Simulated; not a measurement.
Reactions of `C=C[Si](N)([SiH3])[SiH3]`.

Computed with an electronic-structure code on PBE0-D4/def2-TZVP structures; ΔE is electronic, products minus reactants. CBS: MP2 limit from def2 TZ/QZ plus the TZ coupled-cluster correction, frozen cores. This one scheme is used for every species, atoms too. Functionals use def2-TZVPP. B3LYP here is the variant with VWN-RPA as its local correlation; programs differ in this. Open shells (•) are unrestricted, without spin–orbit coupling. Spin–orbit coupling would lower the free atoms: a little for C, Si. Each species was taken in one conformer, which may not be the lowest.

```tsv
reaction	CCSD/CBS(def2) (kJ/mol)	B3LYP-D4 (kJ/mol)	CCSD(T)/CBS(def2) (kJ/mol)
`C=C[Si](N)([SiH3])[SiH3]` + H₂O → `C=C[Si](N)(O)[SiH3]` + SiH₄	-108	-106	-104
`C=C[Si](N)([SiH3])[SiH3]` + H₂O → `N[Si](O)([SiH3])[SiH3]` + `C=C`	-89	-90	-86
`C=C[Si](N)([SiH3])[SiH3]` → 2 C• + 11 H• + N• + 3 Si•	5748	5832	5820
`C=C[Si](N)([SiH3])[SiH3]` + NH₃ → `N[Si](N)([SiH3])[SiH3]` + `C=C`	-48	-45	-45
`C=C[Si](N)([SiH3])[SiH3]` + H₂ → `C=C[SiH]([SiH3])[SiH3]` + NH₃	17	23	20
`C=C[Si](N)([SiH3])[SiH3]` + H₂O → `C=C[Si](O)([SiH3])[SiH3]` + NH₃	-37	-39	-36
```

Largest T1 diagnostic: 0.013, for `C=C[SiH]([SiH3])[SiH3]`.

Wall times of runs on species here: PBE0-D4/def2-TZVP relaxation (11 runs), 0.15 to 54 s each. They ran on 2 to 3 threads of AMD EPYC 7R13 (where recorded), plus one NVIDIA H100 GPU for 6 of the runs. Some shared hosts and GPUs; development build.
